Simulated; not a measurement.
Question: Charge is removed step by step from the 4s1/2 level of the krypton ion Kr3+, starting from [Ar] 3d10 4s2 4p3. Calculated with a radial shooting solver on a logarithmic mesh with Libxc functionals: Dirac Kohn-Sham, LDA (Slater exchange, Perdew-Wang correlation), spin-unpolarised, spherical densities, point nucleus; open shells fill j = l - 1/2 first. At the starting occupation the eigenvalue is -59.219 eV. Estimate the energy to remove one whole electron from this level, the eigenvalue at the end, and how far E(n) bends from a straight line.

Answer: Delta-SCF 66.478 eV; final eigenvalue -73.851 eV; the deviation from the straight line is -1.829 eV at 0.5 electron removed, the largest on the grid computed. Slater's transition state (half an electron removed) gives 66.450 eV. Integrating minus the eigenvalue over the occupation (Janak's theorem) gives 66.478 eV. The mean slope of the eigenvalue, de/dn, is 14.6 eV per electron.

Time and hardware: 5 timed runs behind this took 0.09 to 0.1 s of wall time each (median 0.09 s), on one thread (processor not recorded).
